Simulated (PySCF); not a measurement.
Compound: C6H4FSe (doublet state).
Cartesian coordinates in Å at the GFN2-xTB level; atoms count from 1:
```
atom  x, y, z in Å
F1    -0.906    2.565   -0.128
C2    -0.484    1.288   -0.065
C3    -1.427    0.273   -0.020
C4    -0.984   -1.039    0.045
C5     0.367   -1.324    0.062
C6     1.302   -0.289    0.015
Se7    3.149   -0.684    0.038
C8     0.872    1.034   -0.049
H9    -2.477    0.516   -0.034
H10   -1.701   -1.845    0.082
H11    0.711   -2.346    0.112
H12    1.578    1.850   -0.085
```

The species is `Fc1cccc([Se])c1` [radical].

Computed with UKS B3LYP, def2-TZVP with uncontracted s and p shells and three added tight s functions on Se, pcH-1 on C F H, non-relativistic, mean-field spin-orbit, GIAO in PySCF. Geometry: GFN2-xTB; no solvent, vibrations or thermal averaging. Scalar relativity, which matters for contact couplings of copper and heavier atoms, is left out. The geometry wasn't refined by DFT: couplings that depend on bond lengths, twists or pyramidal angles can differ widely from those at the functional's own minimum, by a factor of two or more for some ions and for spin on atoms past the first row.

Output of the driver script. Atoms in this output count from 0.

```
UKS, coarse grid
  cycle   1  E = -2732.40426629  |g| = 1.48e+00
  cycle   2  E = -2732.37749047  |g| = 7.13e-01
  cycle   3  E = -2732.41199658  |g| = 4.64e-01
  cycle   4  E = -2732.47749864  |g| = 1.12e-01
  cycle   5  E = -2732.48276990  |g| = 3.30e-02
  cycle   6  E = -2732.48332497  |g| = 8.14e-03
  cycle   7  E = -2732.48335053  |g| = 3.93e-03
  cycle   8  E = -2732.48335997  |g| = 1.28e-03
  cycle   9  E = -2732.48336192  |g| = 7.60e-04
UKS, final grid
  cycle   1  E = -2732.48333244  |g| = 1.12e-03
  cycle   2  E = -2732.48333120  |g| = 1.98e-03
  cycle   3  E = -2732.48333324  |g| = 2.43e-04
  cycle   4  E = -2732.48333329  |g| = 1.38e-04
  cycle   5  E = -2732.48333336  |g| = 9.88e-05
  cycle   6  E = -2732.48333337  |g| = 2.99e-05
  cycle   7  E = -2732.48333337  |g| = 1.67e-05
E = -2732.48333337 Eh   <S^2> = 0.7600 (exact 0.7500)
g shifts (ppm)      1          2          3
  rmc          -219       -219       -219
  gc            -38         51         50
  oz_so        1016      51126    1237925
  total         759      50958    1237756
hyperfine (MHz)  atom isotope    a_iso     a_fc   dipolar eigenvalues
    0   19F      -8.85      -8.85    -23.28      9.16     14.12
    1   13C     -12.63     -12.63     -8.31      3.89      4.42
    2   13C      12.47      12.47    -11.60    -10.55     22.15
    3   13C     -11.32     -11.32     -8.22      3.67      4.55
    4   13C       9.84       9.84     -9.98     -9.45     19.42
    5   13C     -20.77     -20.77     -4.33      2.06      2.28
    6  77Se     -29.36     -29.36   -362.42   -354.75    717.17
    7   13C       8.46       8.46     -8.76     -8.18     16.94
    8    1H      -9.31      -9.31     -5.75     -0.37      6.12
    9    1H       3.14       3.14     -1.39     -0.41      1.80
   10    1H      -8.48      -8.48     -1.95     -1.85      3.80
   11    1H      -7.54      -7.54     -1.89     -1.63      3.51
```

Task: Can this result be taken as it stands? Point to the evidence in the output.

Result: No. The largest g shift is +1.238, past the limit of 0.4 at which the run flags a species with elements past argon. The orbital-Zeeman/spin–orbit term is second order, a sum of spin–orbit matrix elements over excitation energies, so it grows and becomes less reliable as an excited state comes close; a shift this large should be checked with a method that treats spin–orbit coupling variationally or among several states. The contact and dipolar couplings don't rest on that expansion, but they belong to the state that the SCF found, and a close-lying state with the spin in another orbital would have other couplings; no stability test was run. The run left out the spin–orbit part of the hyperfine coupling.

Task: Where is the spin in this solution (atoms counted from 1)?

Result: The largest Mulliken spin populations are on Se7 (+0.85), C3 (+0.15), C5 (+0.12) and C8 (+0.11). The positive populations add up to 1.23 and the negative ones to -0.23, together 2S = 1. ⟨S²⟩ = 0.7600 against the exact 0.7500, so spin contamination is small. 

Task: Average a_iso over equivalent nuclei, turn it into first-order splittings with g = 2.0023, and give the multiplets for abundant isotopes (0.05 mT or more).

Result: 
```tsv
nuclei (from 1)	isotope	I	position	a_iso (MHz)	|a| (mT)	splits into
H9	1H	1/2	5 bonds from Se7, on C3 of spin population +0.15	-9.3	0.33	1:1 doublet
F1	19F	1/2	4 bonds from Se7	-8.9	0.32	1:1 doublet
H11	1H	1/2	3 bonds from Se7, on C5 of spin population +0.12	-8.5	0.30	1:1 doublet
H12	1H	1/2	3 bonds from Se7, on C8 of spin population +0.11	-7.5	0.27	1:1 doublet
H10	1H	1/2	4 bonds from Se7	3.1	0.11	1:1 doublet
```

Time and hardware: the PySCF run behind this (12 atoms in its input) took 2.5 min on one thread of Arm Neoverse V2, with a peak memory of 1.3 GiB. The host was shared, so the time is rough.
